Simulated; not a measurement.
Reactions of `C[Si]N`.

Computed with an electronic-structure code on PBE0-D4/def2-TZVP structures; ΔE is electronic, products minus reactants. CBS: MP2 limit from def2 TZ/QZ plus the TZ coupled-cluster correction, frozen cores. This one scheme is used for every species, atoms too. DFT in def2-TZVPP. Open shells (•) are unrestricted, without spin–orbit coupling. Spin–orbit coupling would lower the free atoms: a little for C, Si. Each species was taken in one conformer, which may not be the lowest.

| reaction | CCSD(T)/CBS(def2) (kJ/mol) |
| --- | --- |
| `C[Si]N` + HCl → `N[Si]Cl` + CH₄ | -148 |
| `C[Si]N` + H₂O → `C[Si]O` + NH₃ | -18 |
| `C[Si]N` → C• + 5 H• + N• + Si• | 2814 |
| `C[Si]N` + CH₃SH → `C[Si]SC` + NH₃ | -10 |
| `C[Si]N` + `CNC` → `C[Si]N(C)C` + NH₃ | -10 |
| `C[Si]N` + `[SiH3]N[SiH3]` → `N[Si]N([SiH3])[SiH3]` + CH₄ | ? |
| `C[Si]N` + `C=NBF` → `C=NB(C)F` + `N[SiH]` | -6 |
| `C[Si]N` + CH₃SH → `CS[Si]N` + CH₄ | ? |

(1) Fill in the missing values. (Best estimate.)

Largest T1 diagnostic: 0.015, for `N[SiH]`.

## Answers

(1) The calculation gave: `C[Si]N` + `[SiH3]N[SiH3]` → `N[Si]N([SiH3])[SiH3]` + CH₄: -109.4 kJ/mol; `C[Si]N` + CH₃SH → `CS[Si]N` + CH₄: -113.7 kJ/mol.

Wall-clock times of runs on species here (2 to 14 atoms): PBE0-D4/def2-TZVPP single point (17 runs), 0.2 to 4.9 s each; PBE0-D4/def2-TZVP vibrational analysis (16 runs), 0.8 s to 4.2 min each. They ran on 2 to 4 threads of various AMD EPYC, Arm Neoverse and Intel Xeon processors (where recorded). Some hosts were shared with other jobs. The program was a development build.
